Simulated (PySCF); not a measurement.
PySCF input for C3H6OSi, SMILES O=C1CC[SiH2]1, TDA-PBE/def2-SVPD. Geometry: PBE-D3(BJ)/def2-SVP. The geometry has at least one imaginary mode, so it is a saddle point at that level. This is a generated structure with no PubChem entry under its InChIKey; it may be hypothetical.

```python
import numpy as np
from pyscf import gto, scf, dft, tdscf

mol = gto.M(
    atom='''
    O     1.94776641    0.12645814    0.88982781
    C     0.83524598   -0.00365431    0.44088235
    C    -0.26146582   -1.02681739    0.83518343
    C    -1.40862324   -0.64196420   -0.14737095
    Si   -0.37783345    0.78137192   -0.92500945
    H     0.12171781   -2.06439489    0.71737973
    H    -0.51941473   -0.90906480    1.91086215
    H    -2.33800919   -0.31683303    0.35880846
    H    -1.67505130   -1.45112018   -0.85465394
    H    -0.87524370    2.18651305   -0.69572429
    H     0.00259651    0.63864319   -2.37733120
    ''',
    basis='def2-SVPD',
    charge=0,
    spin=0,
    max_memory=1600,
    verbose=4,
)
mf = dft.RKS(mol, xc='pbe').density_fit(auxbasis='def2-universal-jkfit')
mf.grids.level = 3
mf.conv_tol = 1e-9
mf.max_cycle = 100
mf.kernel()
mf.grids = dft.Grids(mol).set(level=1).build(with_non0tab=True)  # coarser grid for the response kernel
td = tdscf.TDA(mf)
td.singlet = True
td.nstates = 10
td.conv_tol = 1e-4
td.positive_eig_threshold = 1e-6
td.kernel(x0=td.get_init_guess(mf, 15))
td.analyze()
tt = tdscf.TDA(mf)
tt.singlet = False
tt.nstates = 4
tt.conv_tol = 1e-4
tt.positive_eig_threshold = 1e-6
tt.kernel(x0=tt.get_init_guess(mf, 9))
tt.analyze(verbose=3)
```

It prints:

```
PySCF version 2.14.0

[INPUT] verbose = 4
[INPUT] num. atoms = 11
[INPUT] num. electrons = 46
[INPUT] charge = 0
[INPUT] spin (= nelec alpha-beta = 2S) = 0
[INPUT] symmetry False subgroup None
[INPUT] Mole.unit = angstrom
[INPUT] Symbol           X                Y                Z      unit          X                Y                Z       unit  Magmom
[INPUT]  1 O      1.947766410000   0.126458140000   0.889827810000 AA    3.680745069527   0.238971250822   1.681530858922 Bohr   0.0
[INPUT]  2 C      0.835245980000  -0.003654310000   0.440882350000 AA    1.578386148844  -0.006905645074   0.833146894655 Bohr   0.0
[INPUT]  3 C     -0.261465820000  -1.026817390000   0.835183430000 AA   -0.494098790735  -1.940403647041   1.578267946475 Bohr   0.0
[INPUT]  4 C     -1.408623240000  -0.641964200000  -0.147370950000 AA   -2.661912136297  -1.213136519776  -0.278490734217 Bohr   0.0
[INPUT]  5 Si    -0.377833450000   0.781371920000  -0.925009450000 AA   -0.714001741200   1.476578930226  -1.748014523135 Bohr   0.0
[INPUT]  6 H      0.121717810000  -2.064394890000   0.717379730000 AA    0.230013325382  -3.901140955052   1.355651217014 Bohr   0.0
[INPUT]  7 H     -0.519414730000  -0.909064800000   1.910862150000 AA   -0.981551584765  -1.717883501483   3.611006125298 Bohr   0.0
[INPUT]  8 H     -2.338009190000  -0.316833030000   0.358808460000 AA   -4.418197045816  -0.598727653916   0.678049720577 Bohr   0.0
[INPUT]  9 H     -1.675051300000  -1.451120180000  -0.854653940000 AA   -3.165388201597  -2.742219714030  -1.615061877880 Bohr   0.0
[INPUT] 10 H     -0.875243700000   2.186513050000  -0.695724290000 AA   -1.653970885251   4.131910832287  -1.314728366307 Bohr   0.0
[INPUT] 11 H      0.002596510000   0.638643190000  -2.377331200000 AA    0.004906692780   1.206860720419  -4.492504875384 Bohr   0.0

nuclear repulsion = 211.278558231155
number of shells = 67
number of NR pGTOs = 225
number of NR cGTOs = 155
basis = def2-SVPD
ecp = {}


[settings echo left out]
init E= -482.237195686489
  HOMO = -0.277706792753964  LUMO = -0.14513971941431  gap/eV = 3.60733
cycle= 1 E= -481.861673778547  delta_E= 0.376  |g|= 0.801  |ddm|= 4.05
  HOMO = -0.0764120253670906  LUMO = -0.0253651859341719  gap/eV = 1.38906
cycle= 2 E= -480.255068686319  delta_E= 1.61  |g|= 2.61  |ddm|= 5.14
  HOMO = -0.201090318809916  LUMO = -0.0985238705387084  gap/eV = 2.79098
cycle= 3 E= -481.972159689438  delta_E= -1.72  |g|= 0.34  |ddm|=  4.8
  HOMO = -0.200274699988004  LUMO = -0.0988539472122989  gap/eV = 2.75980
cycle= 4 E= -481.992908799859  delta_E= -0.0207  |g|= 0.218  |ddm|= 0.655
  HOMO = -0.199560923758125  LUMO = -0.0976549967837421  gap/eV = 2.77300
cycle= 5 E= -482.003870277504  delta_E= -0.011  |g|= 0.0447  |ddm|= 0.316
  HOMO = -0.201353563564859  LUMO = -0.100380184209337  gap/eV = 2.74763
cycle= 6 E= -482.004658219651  delta_E= -0.000788  |g|= 0.0197  |ddm|= 0.123
  HOMO = -0.199965080598847  LUMO = -0.0986085315674039  gap/eV = 2.75805
cycle= 7 E= -482.004751454382  delta_E= -9.32e-05  |g|= 0.00481  |ddm|= 0.0275
  HOMO = -0.200658036866465  LUMO = -0.0991892578027822  gap/eV = 2.76111
cycle= 8 E= -482.004757512732  delta_E= -6.06e-06  |g|= 0.00123  |ddm|= 0.00907
  HOMO = -0.200604932370294  LUMO = -0.0991267246983316  gap/eV = 2.76136
cycle= 9 E= -482.004757911051  delta_E= -3.98e-07  |g|= 0.000287  |ddm|= 0.00235
  HOMO = -0.200645325476241  LUMO = -0.0991603000810435  gap/eV = 2.76155
cycle= 10 E= -482.004757933878  delta_E= -2.28e-08  |g|= 4.84e-05  |ddm|= 0.000638
  HOMO = -0.200637010177653  LUMO = -0.0991524196302538  gap/eV = 2.76154
cycle= 11 E= -482.004757934777  delta_E= -8.99e-10  |g|= 8.12e-06  |ddm|= 0.000114
  HOMO = -0.200638400046829  LUMO = -0.0991539678285696  gap/eV = 2.76153
Extra cycle  E= -482.00475793475  delta_E= 2.65e-11  |g|= 1.27e-05  |ddm|= 3.2e-05
converged SCF energy = -482.00475793475
tot grids = 41968
Overwritten attributes  positive_eig_threshold  of <class 'pyscf.tdscf.rks.TDA'>


******** <class 'pyscf.tdscf.rks.TDA'> for <class 'pyscf.df.df_jk.DFRKS'> ********
nstates = 10 singlet
deg_eia_thresh = 1.000e-03
wfnsym = None
conv_tol = 0.0001
eigh lindep = 1e-12
eigh level_shift = 0
eigh max_cycle = 100


Excitation energies (eV)
[3.07185804 4.72769364 4.95037072 5.23897168 5.8889612  6.32433648
 6.41360003 6.45146106 6.5368635  6.65605289]

** Singlet excitation energies and oscillator strengths **
Excited State   1:      3.07186 eV    403.61 nm  f=0.0022
      23 -> 24       -0.70525
Excited State   2:      4.72769 eV    262.25 nm  f=0.0576
      23 -> 25       -0.68411
      23 -> 27       -0.10424
Excited State   3:      4.95037 eV    250.45 nm  f=0.0009
      22 -> 24        0.70504
Excited State   4:      5.23897 eV    236.66 nm  f=0.0110
      23 -> 26        0.70323
Excited State   5:      5.88896 eV    210.54 nm  f=0.0004
      21 -> 24        0.59334
      23 -> 27       -0.35705
Excited State   6:      6.32434 eV    196.04 nm  f=0.1549
      18 -> 24        0.12441
      21 -> 24       -0.25022
      22 -> 25       -0.13141
      23 -> 27       -0.50663
      23 -> 28       -0.28782
      23 -> 29       -0.18408
Excited State   7:      6.41360 eV    193.31 nm  f=0.0133
      19 -> 24        0.13553
      21 -> 24        0.10767
      23 -> 27        0.22318
      23 -> 28       -0.63599
Excited State   8:      6.45146 eV    192.18 nm  f=0.0005
      20 -> 24       -0.69825
Excited State   9:      6.53686 eV    189.67 nm  f=0.0274
      19 -> 24       -0.16979
      22 -> 25        0.21415
      23 -> 27        0.11743
      23 -> 29       -0.62749
Excited State  10:      6.65605 eV    186.27 nm  f=0.0273
      18 -> 24        0.24143
      19 -> 24        0.58233
      22 -> 25        0.22122
      23 -> 29       -0.13613

** Transition electric dipole moments (AU) **
state          X           Y           Z        Dip. S.      Osc.
  1        -0.0608      0.1090      0.1180      0.0295      0.0022
  2        -0.3338      0.3564     -0.5087      0.4972      0.0576
  3        -0.0361      0.0511      0.0565      0.0071      0.0009
  4        -0.0522     -0.2225      0.1826      0.0856      0.0110
  5        -0.0112      0.0392     -0.0353      0.0029      0.0004
  6         0.5923     -0.4110      0.6928      0.9998      0.1549
  7        -0.2203     -0.1802      0.0622      0.0849      0.0133
  8         0.0315     -0.0453     -0.0133      0.0032      0.0005
  9        -0.2781      0.1344     -0.2748      0.1709      0.0274
 10        -0.0627      0.2737     -0.2972      0.1672      0.0273

** Transition velocity dipole moments (imaginary part, AU) **
state          X           Y           Z        Dip. S.      Osc.
  1         0.0085     -0.0152     -0.0167      0.0006      0.0034
  2        -0.0174      0.0130     -0.0212      0.0009      0.0035
  3        -0.0051      0.0096      0.0101      0.0002      0.0008
  4         0.0074     -0.0406      0.0420      0.0035      0.0120
  5         0.0220      0.0023      0.0086      0.0006      0.0017
  6         0.0558     -0.0758      0.1007      0.0190      0.0545
  7        -0.0263     -0.0422      0.0268      0.0032      0.0090
  8         0.0098     -0.0178     -0.0142      0.0006      0.0017
  9        -0.0331      0.0311     -0.0470      0.0043      0.0119
 10        -0.0255      0.0228     -0.0345      0.0024      0.0064

** Transition magnetic dipole moments (imaginary part, AU) **
state          X           Y           Z
  1        -1.0103     -0.1300     -0.3996
  2         0.2795     -0.4880     -0.5218
  3         0.0332     -0.0567      0.0667
  4        -0.0313      0.0600      0.0626
  5         0.0015     -0.0011     -0.0099
  6        -0.2156      0.3935      0.4182
  7         0.0498     -0.0665     -0.0792
  8        -0.1184     -0.2058      0.1496
  9         0.2188     -0.3873     -0.4237
 10         0.3462     -0.6180     -0.6475


******** <class 'pyscf.tdscf.rks.TDA'> for <class 'pyscf.df.df_jk.DFRKS'> ********
nstates = 4 triplet
deg_eia_thresh = 1.000e-03
wfnsym = None
conv_tol = 0.0001
eigh lindep = 1e-12
eigh level_shift = 0
eigh max_cycle = 100


Excitation energies (eV)
[2.40402282 4.24305879 4.72742816 5.09934876]

** Triplet excitation energies and oscillator strengths **
Excited State   1:      2.40402 eV    515.74 nm  f=0.0000
Excited State   2:      4.24306 eV    292.20 nm  f=0.0000
Excited State   3:      4.72743 eV    262.27 nm  f=0.0000
Excited State   4:      5.09935 eV    243.14 nm  f=0.0000
```

The run converged.

Cost: roughly 70 core-seconds.
